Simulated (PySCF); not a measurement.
# trans-Zr(NH3)2F4 (SMILES [NH3]->[Zr](<-[NH3])([F])([F])([F])[F]): shieldings with and without spin–orbit coupling

Geometry:
```
atom   x (Å)   y (Å)   z (Å)
 Zr1   0.050  -0.055   0.001
  N2  -0.024   0.007   2.389
  H3  -0.484   0.862   2.706
  H4   0.918  -0.012   2.780
  H5  -0.557  -0.769   2.782
  N6   0.002   0.032  -2.386
  H7   0.454   0.870  -2.752
  H8  -0.970   0.058  -2.700
  H9   0.427  -0.795  -2.806
 F10   1.930  -0.089   0.524
 F11  -1.857  -0.085   0.413
 F12   0.072   1.856  -0.394
 F13   0.069  -1.931  -0.536
```

Method: GIAO shieldings at PBE0/pcSseg-1 (x2c-TZVPall-2c with s functions decontracted on Zr), isolated molecule, finite nuclei, structure from PBE0-D3(BJ)/def2-SVP; PySCF 2.14 with density-fitted X2C routines.

Equivalent atoms are averaged.

Isotropic shieldings, SFX2C-1e:
```
            atoms  σ (ppm)
              Zr1     1831
  F10/F11/F12/F13     65.7
            N2/N6    229.2
H3/H4/H5/H7/H8/H9    29.46
```

Q: Give the shieldings of the two-component calculation and the changes.

A: 
```
            atoms  place against the nearest atom past Zn  spin change  σ, full (ppm)
              Zr1                                  itself         +385           2217
  F10/F11/F12/F13                                  bonded         +0.4           66.1
            N2/N6                                  bonded         -1.3          228.0
H3/H4/H5/H7/H8/H9                            2 bonds away        +0.03          29.49
```

Spin change: spin–orbit X2C less spin-free X2C; at a heavy nucleus it also holds the spin-dependent field terms, which shield all compounds of the element alike (a few ppm at F already). At H3/H4/H5/H7/H8/H9 (2 bonds away): shielded by 0.03 ppm, so its chemical shift falls against a spin-free estimate.

Q: How much does spin–orbit coupling lower the total energy, and what happens to the HOMO–LUMO gap?

A: With screened-nuclear spin–orbit coupling the energy falls by 5.2 eV, nearly all of it in the cores of the heavy atoms; the gap stays at 9.48 eV.

Timing: of two timed runs behind this (inputs of 13 atoms), the shorter took 55 s of wall time and the longer 4.4 min, on one thread of Arm Neoverse V2. The hosts were shared, so the times are rough.
